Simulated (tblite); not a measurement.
Species: C5H7N3S.
SMILES with atom numbers: `[CH3:1][S:2][c:3]1[n:4][cH:5][c:6]([CH3:7])[n:8][n:9]1` (hydrogens: H10, H11, H12 on C1; H13 on C5; H14, H15, H16 on C7)

Cartesian coordinates in Å at the GFN2-xTB level; atoms count from 1:
```
atom  x, y, z in Å
C1     3.358   -0.622    0.343
S2     2.518    0.797    1.106
C3     0.896    0.514    0.562
N4    -0.029    1.401    0.954
C5    -1.248    1.171    0.533
C6    -1.535    0.057   -0.278
C7    -2.902   -0.249   -0.784
N8    -0.552   -0.764   -0.612
N9     0.661   -0.546   -0.199
H10    2.923   -1.541    0.720
H11    3.243   -0.569   -0.735
H12    4.403   -0.545    0.624
H13   -2.012    1.875    0.840
H14   -3.589   -0.390    0.050
H15   -3.272    0.576   -1.391
H16   -2.871   -1.154   -1.384
```

Calculated harmonic vibrations of the isolated species, GFN2-xTB (tblite), most abundant isotopes, no scaling. This tight-binding method is rough: wavenumbers can miss measured ones by several per cent, in bad cases by 10 to 20. One conformer, not necessarily the lowest.

Harmonic wavenumbers (cm⁻¹): 58.2, 85.0, 89.6, 116.1, 156.2, 274.0, 299.3, 351.2, 354.0, 407.0, 414.4, 624.7, 674.1, 732.8, 745.7, 870.2, 872.9, 947.0, 955.3, 991.3, 1023.4, 1057.0, 1147.6, 1180.5, 1223.9, 1311.1, 1345.0, 1365.1, 1395.0, 1426.0, 1432.5, 1451.0, 1462.3, 1491.4, 1538.0, 3010.3, 3020.7, 3039.1, 3047.9, 3054.7, 3060.8, 3066.8.

A = 4164, B = 859.3, C = 718.7 MHz; mass 141.036 u (most abundant isotopes); point group Cs, symmetry number 1.

**Question.** Zero-point energy?

**Answer.** ½Σν̃ = 25585 cm⁻¹ = 73.15 kcal/mol.

**Question.** Entropy at 350 K, 1 bar (ideal gas, RRHO, classical rotation)?

**Answer.** Translation 41.57, rotation 29.69, vibration 31.94: S = 103.2 cal/(mol K).

**Question.** And Cp and H(350 K) − H(0)?

**Answer.** Cp = 39.48 cal/(mol K), of which vibrations give 31.53 (their classical limit is 42 R = 83.5); H(350 K) − H(0) = 8.55 kcal/mol without the zero-point energy, 5.77 from vibrations.

**Question.** Blend soft modes into free rotors: weight 1/[1 + (100 cm⁻¹/ν̃)⁴] for the oscillator and the rest for a rotor with moment μB/(μ + B), μ = h/(8π²ν), B = 10⁻⁴⁴ kg m². What vibrational entropy results?

**Answer.** 29.42 cal/(mol K) in place of 31.94, which changes −T·S at 350 K by +0.88 kcal/mol.

**Question.** How do the functions run with temperature in this model?

**Answer.** 
```json
{"T (K)": "150", "S (cal/(mol K))": "77.8", "Cp (cal/(mol K))": "22.8", "H − H(0) (kcal/mol)": "2.33", "G − H(0) (kcal/mol)": "-9.35", "ln q(vib)": "2.88"}
{"T (K)": "250", "S (cal/(mol K))": "91.4", "Cp (cal/(mol K))": "31.1", "H − H(0) (kcal/mol)": "5.02", "G − H(0) (kcal/mol)": "-17.83", "ln q(vib)": "5.38"}
{"T (K)": "298.15", "S (cal/(mol K))": "97.2", "Cp (cal/(mol K))": "35.1", "H − H(0) (kcal/mol)": "6.61", "G − H(0) (kcal/mol)": "-22.37", "ln q(vib)": "6.54"}
{"T (K)": "400", "S (cal/(mol K))": "108.7", "Cp (cal/(mol K))": "43.5", "H − H(0) (kcal/mol)": "10.62", "G − H(0) (kcal/mol)": "-32.87", "ln q(vib)": "8.96"}
{"T (K)": "600", "S (cal/(mol K))": "129.0", "Cp (cal/(mol K))": "56.4", "H − H(0) (kcal/mol)": "20.69", "G − H(0) (kcal/mol)": "-56.69", "ln q(vib)": "13.53"}
{"T (K)": "900", "S (cal/(mol K))": "154.3", "Cp (cal/(mol K))": "68.3", "H − H(0) (kcal/mol)": "39.56", "G − H(0) (kcal/mol)": "-99.32", "ln q(vib)": "19.89"}
```

q(vib) and H(0) count from the zero-point level.

Hindered rotation and anharmonicity are outside this model. Other conformers, if any are populated, would add a mixing term that is left out.
